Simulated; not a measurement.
## A barrier at the coupled-cluster level

Start structure (C$_{2}$H$_{10}$OSi, closed shell), relaxed at PBE0-D4/def2-TZVP:

Si1  (-1.062, 0.572, 0.221)
C2  (0.473, -0.202, -0.493)
C3  (0.570, -0.039, -2.008)
H4  (-2.286, -0.036, -0.381)
H5  (-1.103, 2.033, -0.081)
O6  (-1.027, 0.315, 1.854)
H7  (1.595, -1.334, 3.083)
H8  (0.986, -0.960, 2.864)
H9  (1.342, 0.246, 0.000)
H10  (0.480, -1.262, -0.217)
H11  (0.587, 1.015, -2.298)
H12  (1.478, -0.501, -2.403)
H13  (-0.279, -0.503, -2.517)
H14  (-1.754, 0.655, 2.376)
(Å)

The step: C₂H₈OSi (CC[SiH2]O) + H₂ → SiH₄O ([OH][SiH3]) + C₂H₆ (CC); bonds formed: Si1–H8, C2–H7; bonds broken: Si1–C2, H7–H8. Basis: def2-TZVPP and def2-QZVPP; cores frozen in the correlated methods. Extrapolation: Hartree–Fock as exp(−7.88 √X), correlation as X^−2.97. Energies below are by CCSD(T) at an estimated basis limit (MP2 extrapolated from triple and quadruple zeta, plus CCSD(T) − MP2 in triple zeta).

Q: What are the electronic barrier and the energy of the step, from the start structure to the end structure? (Judge from chemistry; the value comes from the calculation.)

A: Computed: Barrier 280.4 kJ/mol; step energy -24.3 kJ/mol (downhill); reverse barrier, their difference, 304.8 kJ/mol. Barrier and step energy count from the start structure, the reverse barrier from the end structure.

The saddle point: One imaginary mode of 1444i cm⁻¹.
```csv
pair,start (Å),saddle (Å),end (Å)
Si1–H8,3.68,1.69,1.48
C2–H7,3.92,1.39,1.09
Si1–C2,1.86,2.16,3.69
H7–H8,0.75,1.11,3.07
```

Zero-point energy (harmonic, PBE0-D4): ZPE is 284.1 kJ/mol at the start and 294.3 kJ/mol at the saddle, so the barrier goes from 280.4 to 290.7 kJ/mol.

The T1 diagnostic stays at or below 0.012.

Labels in which every atom is bracketed show which atoms are joined, not bond orders.

For scale, one of the runs: CCSD(T)/def2-TZVPP, 275 basis functions, launched by `dft run in.yaml --threads 8 --pin off --events-out ev --progress --plain --max-ram 19148MiB`. Time: 69 s of wall clock on 8 CPU threads of an AMD EPYC 7R43; the host was shared. Peak host memory: 7.5 GiB.
